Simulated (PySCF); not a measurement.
H₂BO₃, charge -1, singlet, at a GFN2-xTB geometry (a state made from the parent by changing its charge) (in this run its highest filled SCF level lies above zero, so its values depend strongly on the basis, on diffuse functions most of all). Base run: PySCF with B3LYP/6-31G*, TDA.

PySCF was given this input:
```python
from pyscf import gto, scf, dft, tdscf

mol = gto.M(
    atom='''
O     1.397197   -0.491911    0.005026
B     0.210359   -0.074061    0.000757
O    -0.985714   -0.941720   -0.011824
O    -0.178386    1.351566    0.007636
H    -1.784247   -0.412333    0.004506
H    -1.132318    1.439169   -0.014998
''',
    basis='6-31g*',
    charge=-1,
    spin=0,
    verbose=4,
)

mf = dft.RKS(mol)
mf.xc = 'b3lyp'
mf.kernel()
td = mf.TDA()
td.nstates = 5
td.kernel()
td.analyze()
```

Variants of this job, named by their change:

| change | first excitation (eV) | oscillator strength of the first | second (eV) | core-seconds (rough) |
|---|---|---|---|---|
| base | 4.98 | 0.015 | 5.39 | 20 |
| functional = lc_wpbe | 7.10 | 0.031 | 7.20 | 40 |
| nstates = 10 | 4.98 | 0.015 | 5.39 | 20 |
| states = triplets | 4.84 | - | 5.24 | 20 |
| functional = bhandhlyp | 6.58 | 0.024 | 6.71 | 20 |
| guess vectors = 13 for 5 states | 4.98 | 0.015 | 5.39 | 20 |
| functional = pbe | 4.01 | 0.012 | 4.59 | 10 |
| functional = wb97x | 6.73 | 0.028 | 6.89 | 30 |
| functional = hf | 8.60 | 0.001 | 8.73 | 3 |
| nstates = 2 | 4.98 | 0.015 | 5.39 | 9 |
| nstates = 15 | 4.98 | 0.015 | 5.39 | 20 |

An iterative solver can miss low states, so a row lists the states that it found.
